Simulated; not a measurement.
The neptunium ion Np61+, configuration [Ar] 3d10 4s2 4p2. Calculated with a radial shooting solver on a logarithmic mesh with Libxc functionals: scalar-relativistic Kohn-Sham, PBE, spin-polarised, spherical densities, finite nucleus; open shells are filled with parallel spins first (spin-orbit coupling, left out, can overturn this in heavy ions); Fermi nuclear charge, rms radius 5.7436 fm.

Normalised radial functions P(r) = r R(r), r in bohr:

| r | 4p down |
|---|---|
| 0.001097 | 0.0158 |
| 0.001237 | 0.0191 |
| 0.001384 | 0.0228 |
| 0.00156 | 0.0276 |
| 0.001759 | 0.0334 |
| 0.001983 | 0.0404 |
| 0.002236 | 0.0488 |
| 0.002501 | 0.0581 |
| 0.00282 | 0.0701 |
| 0.003179 | 0.0844 |
| 0.003585 | 0.1015 |
| 0.004009 | 0.1204 |
| 0.004521 | 0.1443 |
| 0.005097 | 0.1725 |
| 0.005747 | 0.2056 |
| 0.006479 | 0.2442 |
| 0.007247 | 0.2857 |
| 0.008171 | 0.3365 |
| 0.009213 | 0.3942 |
| 0.01039 | 0.4588 |
| 0.01171 | 0.5299 |
| 0.0131 | 0.6013 |
| 0.01477 | 0.6816 |
| 0.01665 | 0.7631 |
| 0.01878 | 0.8420 |
| 0.02117 | 0.9128 |
| 0.02368 | 0.9654 |
| 0.0267 | 0.9994 |
| 0.0301 | 1.0007 |
| 0.03394 | 0.9588 |
| 0.03827 | 0.8634 |
| 0.0428 | 0.7190 |
| 0.04826 | 0.5009 |
| 0.05441 | 0.2193 |
| 0.06135 | -0.1146 |
| 0.06917 | -0.4782 |
| 0.07737 | -0.8136 |
| 0.08724 | -1.1256 |
| 0.09836 | -1.3371 |
| 0.1109 | -1.3962 |
| 0.125 | -1.2622 |
| 0.1399 | -0.9480 |
| 0.1577 | -0.4252 |
| 0.1778 | 0.2340 |
| 0.2005 | 0.9358 |
| 0.2242 | 1.5277 |
| 0.2528 | 1.9892 |
| 0.285 | 2.1963 |
| 0.3214 | 2.1290 |
| 0.3624 | 1.8329 |
| 0.4053 | 1.4342 |
| 0.457 | 0.9808 |
| 0.5152 | 0.5892 |
| 0.5809 | 0.3074 |
| 0.655 | 0.1374 |
| 0.7326 | 0.0555 |
| 0.826 | 0.0175 |
| 0.9314 | 0.0045 |

4p down (empty): eigenvalue -4075.3 eV, 2 radial nodes at r = 0.0590, 0.171 bohr, <r> = 0.295 bohr, 90 % of the charge inside 0.420 bohr.

Timing: the run behind this took 0.15 s of wall time on one thread (processor not recorded).
